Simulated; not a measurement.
Series AuX(NCMe): binding per atom (eV) at several levels, gas phase, relaxed structures. Core potentials for Au in the def2 sets, no spin–orbit coupling. Binding counts from free atoms in the multiplicity of their measured ground term, without zero-point energy. Names give formal oxidation states. A dash marks a value that wasn't run or was left out as unsound. The structures are stationary points that may keep the symmetry of their start. Correlated methods freeze inner cores and use unrestricted references for open shells.

```csv
species,state,geometry,r2SCAN-D4/def2-TZVP,r2SCAN-D4/def2-TZVPD,PBE0-D4/def2-SVP,PBE0-D4/def2-TZVP,HSE06-D4/def2-TZVP,CCSD(T)/def2-TZVP
Au(NCMe)Br (C2H3AuBrN),singlet,PBE-D4/def2-SVP,3.90,3.91,3.92,3.90,3.90,–
Au(NCMe)H (C2H4AuN),singlet,B3LYP-D4/def2-SVP,3.88,3.88,3.89,3.87,3.87,–
Au(NCMe)(OH) (C2H4AuNO),singlet,PBE0-D4/def2-SVP,3.96,3.96,3.94,3.93,3.94,3.80
Au(NCMe)(SH) (C2H4AuNS),singlet,PBE-D4/def2-SVP,3.85,3.86,3.86,3.84,3.85,3.70
Au(NCMe)Me (C3H6AuN),singlet,r2SCAN-D4/def2-SVP,3.99,3.99,4.01,3.99,3.99,3.85
```

**Question.** Estimate the rows for Au(NCMe)Cl (C2H3AuClN) (singlet, PBE0-D4/def2-SVP geometry); Au(NCMe)F (C2H3AuFN) (singlet, PBE0-D4/def2-SVP geometry).

**Answer.** 
```tsv
species	state	geometry	r2SCAN-D4/def2-TZVP	r2SCAN-D4/def2-TZVPD	PBE0-D4/def2-SVP	PBE0-D4/def2-TZVP	HSE06-D4/def2-TZVP	CCSD(T)/def2-TZVP
Au(NCMe)Cl (C2H3AuClN)	singlet	PBE0-D4/def2-SVP	3.95	3.95	3.96	3.94	3.95	3.79
Au(NCMe)F (C2H3AuFN)	singlet	PBE0-D4/def2-SVP	4.00	4.00	3.99	3.97	–	3.84
```

Timing: 81 timed runs behind this (inputs of 8 to 11 atoms) took 0.95 s to 3.8 min of wall time each (median 7.5 s), on 2 to 4 threads of various Arm Neoverse and Intel Xeon processors. For example: PBE0-D4/def2-SVP single point (7 runs), 0.95 to 1.9 s each; CCSD(T)/def2-TZVP single point (5 runs), 57 s to 3.8 min each. Each time covers all that its run computed. The hosts were shared, so the times are rough. The program was a development build.
